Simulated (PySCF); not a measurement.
Compound: CF3CH(OH)CH3, C₃H₅F₃O.
SMILES with atom numbers: `[CH3:1][C@H:2]([OH:3])[C:4]([F:5])([F:6])[F:7]` (hydrogens: H8, H9, H10 on C1; H11 on C2; H12 on O3)

Cartesian coordinates in Å at the PBE0-D3(BJ)/def2-SVP level; atoms count from 1:
```xyz
12
C3H5F3O angstrom
C      1.3476   -0.0046   -0.4001
C     -0.1202    0.3419   -0.3111
O     -0.2518    1.5783    0.3236
C     -0.9045   -0.7169    0.4543
F     -0.9396   -1.8705   -0.2175
F     -2.1734   -0.3071    0.6247
F     -0.4001   -0.9598    1.6613
H      1.4935   -0.9811   -0.8814
H      1.8672    0.7646   -0.9867
H      1.7842   -0.0294    0.6082
H     -0.5655    0.3475   -1.3270
H     -1.1892    1.7989    0.3671
```

All values: CAM-B3LYP/def2-SVPD (PySCF, non-relativistic), on one gas-phase PBE0-D3(BJ)/def2-SVP geometry that isn't relaxed in the solvent. The solvent is an IEF-PCM continuum (cavity from Bondi-type radii × 1.2), and excitations are vertical TDDFT with non-equilibrium linear response and a frozen core. Only the electrostatic response of the medium enters.

Gas-phase singlets (H = HOMO, L = LUMO):

| state | E (eV) | λ (nm) | f | leading configurations |
| --- | --- | --- | --- | --- |
| S1 | 7.749 | 160 | 0.006 | H→L 84%, H→L+1 10% |
| S2 | 9.009 | 138 | 0.023 | H→L+1 64%, H→L+3 19%, H→L 8% |
| S3 | 9.390 | 132 | 0.008 | H-1→L 86% |
| S4 | 9.510 | 130 | 0.050 | H→L+3 67%, H→L+1 15%, H→L+2 8% |
| S5 | 9.773 | 127 | 0.012 | H→L+2 69% |

**Question.** Give the list for chloroform (ε = 4.711), n² = 2.09.

**Answer.** 
```
state  E (eV)  λ (nm)      f         leading configurations  change by rank (eV)
   S1   7.917     157  0.008             H→L 79%, H→L+1 13%               +0.168
   S2   9.115     136  0.022  H→L+1 61%, H→L+3 16%, H→L 10%               +0.106
   S3   9.470     131  0.072           H→L+3 70%, H→L+1 12%               +0.080
   S4   9.524     130  0.009                      H-1→L 82%               +0.014
   S5   9.663     128  0.019                      H→L+2 72%               -0.110
```

**Question.** Give the list for dichloromethane (ε = 8.93), n² = 2.03.

**Answer.** 
| state | E (eV) | λ (nm) | f | leading configurations | change by rank (eV) |
| --- | --- | --- | --- | --- | --- |
| S1 | 7.953 | 156 | 0.008 | H→L 78%, H→L+1 14% | +0.204 |
| S2 | 9.139 | 136 | 0.019 | H→L+1 62%, H→L+3 14%, H→L 10% | +0.130 |
| S3 | 9.464 | 131 | 0.073 | H→L+3 70%, H→L+1 10%, H→L+2 9% | +0.074 |
| S4 | 9.554 | 130 | 0.009 | H-1→L 80%, H-1→L+1 8% | +0.044 |
| S5 | 9.645 | 129 | 0.021 | H→L+2 70% | -0.128 |

**Question.** The ground-state energy changes by -0.192 eV from gas to dichloromethane. By how much does the total energy of gas-phase S5 change?

**Answer.** E(S5) = E(S0) + excitation energy, so it changes by -0.192 − 0.128 = -0.320 eV: it is lowered more than the ground state, which is what a red shift means. This is the vertical state, with the slow part of the continuum still set for S0.

**Question.** How do the frontier levels move from gas to dichloromethane?

**Answer.** 
```csv
orbital,gas (eV),solvent (eV),change (eV)
LUMO+2,2.19,2.20,+0.01
LUMO+1,1.72,1.97,+0.25
LUMO,1.01,1.25,+0.24
HOMO,-10.33,-10.18,+0.15
HOMO-1,-11.72,-11.55,+0.17
HOMO-2,-12.45,-12.20,+0.25
HOMO-3,-12.85,-12.56,+0.29
```

The HOMO–LUMO gap goes from 11.34 to 11.43 eV. Rows go by rank; for LUMO and LUMO+1 the atom shares or the degeneracy differ between the runs, so the row needn't follow one orbital.

Time and hardware: 3 timed runs behind this (TDDFT CAM-B3LYP/def2-SVPD; inputs of 12 atoms) took 33 to 47 s of wall time each, on one thread (processor not recorded).
